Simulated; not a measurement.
CaF2, charge -1, doublet, at a GFN2-xTB geometry (such geometries of metal compounds can be far from the true shape) (a state made from the parent by changing its charge; the spin is typed, not shown lowest) (a gas-phase anion, which may not be bound at this level). Base run: PBE0/def2-SVP.

The input:
Input:
```yaml
crystal:
  periodic: [false, false, false]
  atoms:
    - {symbol: Ca, position_ang: [0.00000000, 0.00000000, 0.00000000]}
    - {symbol: F, position_ang: [0.00000000, 0.00000000, 1.88609121]}
    - {symbol: F, position_ang: [-0.00000000, -0.00000000, -1.88609121]}
basis:
  gaussian:
    orbitals: def2-SVP
hamiltonian:
  xc: pbe0
total_charge: -1
magnetization: {spin_polarized: true, initial_magnetization: 1}
```

Each row names what was changed in the base input (with any setting that the change needs).

| change | ΔE vs base (eV) | <S^2> |
|---|---|---|
| base | 0.00 | 0.750 |
| charge = 0; multiplicity = 3; reference = restricted open-shell | 5.99 | 2.000 |
| charge = 0; multiplicity = 1 | 0.20 | 0.000 |
| reference = restricted open-shell | 0.00 | 0.750 |
| charge = 1; multiplicity = 2; reference = restricted open-shell | 11.34 | 0.750 |
| charge = 0; multiplicity = 3 | 5.91 | 2.007 |
| charge = -1; multiplicity = 4 | 7.55 | 3.756 |
| charge = 1; multiplicity = 2 | 11.25 | 0.759 |
| charge = -1; multiplicity = 6 | 17.59 | 8.753 |
| charge = -2; multiplicity = 1 | 3.43 | 0.000 |

All states are at the same geometry, so the differences are vertical. Another spin state of an ion may lie lower. Anions depend strongly on diffuse functions, and one that lies above the neutral species isn't bound at this level. A row whose <S^2> is well above S(S+1) is a mixture of spin states.
